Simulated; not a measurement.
Values are calculated unless marked as measured or tabulated.
Kinetic energies: the exact non-interacting value of the Kohn-Sham orbitals and orbital-free approximations, in hartree. Species: No+ [Rn] 5f14 7s1; F2+ [He] 2s2 2p3; N [He] 2s2 2p3; Co20+ [He] 2s2 2p3. Level of theory: non-relativistic Kohn-Sham, PBE, spin-polarised, spherical densities, point nucleus (a radial shooting solver on a logarithmic mesh with Libxc functionals). Every spin shell is full or empty, so the densities are truly spherical. Functionals are evaluated on that one density, not self-consistently.

functional          No+      F2+        N    Co20+
exact           32788.4  97.5520  54.3823  1071.78
Thomas-Fermi      31393   89.008   49.393   985.41
von Weizsacker    10692   75.041   44.043   739.46
TF + vW/9         32581   97.346   54.286   1067.6
APBEK             32807   97.757   54.487   1072.5
revAPBEK          32846   98.328   54.835   1077.8
Perdew 92         32583   97.362   54.296   1067.7
PG1               36494   132.24   75.041   1404.8
DePristo-Kress    32725   97.020   53.980   1066.9
Ernzerhof         32641   98.667   55.070   1081.0

Run times: 4 timed runs behind this needed 0.08 to 0.37 s of wall time each, on one thread (processor not recorded).
